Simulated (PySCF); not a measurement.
# Finite-field polarisability of Te²⁺ (tellurium, charge +2)

[Kr] 4d10 5s2 5p2, high-spin 3P determinant. Computed with PySCF 2.14 in ANO-RCC-VTZP (7s6p4d2f1g, 68 functions), with the spin-free X2C one-electron Hamiltonian (Gaussian nucleus). Frozen: [Kr] 4d10. Energy changes in a uniform field (μhartree):

```
axis  F (au)        HF       MP2      CCSD   CCSD(T)
   x  0.0036   -98.038   -96.488   -96.495   -96.427
   x  0.0072  -392.150  -385.952  -385.975  -385.703
   y  0.0038  -100.191   -99.114   -99.267   -99.205
   y  0.0076  -400.774  -396.464  -397.074  -396.826
```

By symmetry the remaining axis equals y.

Question: Derive α along x at CCSD(T) from the two fields.

Answer: With ΔE = −αF²/2 − γF⁴/24, α = −(16 ΔE(F) − ΔE(2F))/(6F²) = 14.88 bohr³.

Question: And the mean polarisability at each level?

Answer: The components xx, yy, zz at CCSD(T) are 14.88, 13.74, 13.74, the third axis being equal by symmetry to one of the two computed. Means: HF 14.29, MP2 14.12, CCSD 14.13, CCSD(T) 14.12 bohr³.

The basis has no added diffuse functions, which lowers α.
